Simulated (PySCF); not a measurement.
CF3, SMILES F[C](F)F (connectivity only; charge and spin as stated), charge +1, multiplicity 1. Atoms are numbered in the order given.

```xyz
4

F     -1.2383     0.0000     0.0000
C      0.0000     0.0000     0.0000
F      0.6192    -1.0724     0.0000
F      0.6192     1.0724     0.0000
```
Charge +1, spin multiplicity 1.

Coordinates come from a TPSSh-D3(BJ)/def2-TZVP optimisation. The spin state was assumed, not searched. The isomer is the one that the SMILES or the coordinates give; other isomers of the formula were not compared.

Computed with PBE0/def2-TZVPD (PySCF).

Mulliken values depend strongly on the basis, most of all with diffuse functions as here. ESP charges are fitted to the potential on shells at 1.4 to 2.0 van der Waals radii. Atomic charges (e):

| atom | ESP fit | meta-Löwdin | Mulliken | IAO |
|---|---|---|---|---|
| F1 | (withheld) | -0.03 | 0.08 | -0.05 |
| C2 | (withheld) | 1.08 | 0.77 | 1.15 |
| F3 | (withheld) | -0.03 | 0.08 | -0.05 |
| F4 | (withheld) | -0.03 | 0.08 | -0.05 |

Problem. What belongs in the gaps? (An estimate is asked for; the answer gives what the named calculation found.)

Solution. 
- F1, ESP fit: 0.07
- C2, ESP fit: 0.81
- F3, ESP fit: 0.06
- F4, ESP fit: 0.06
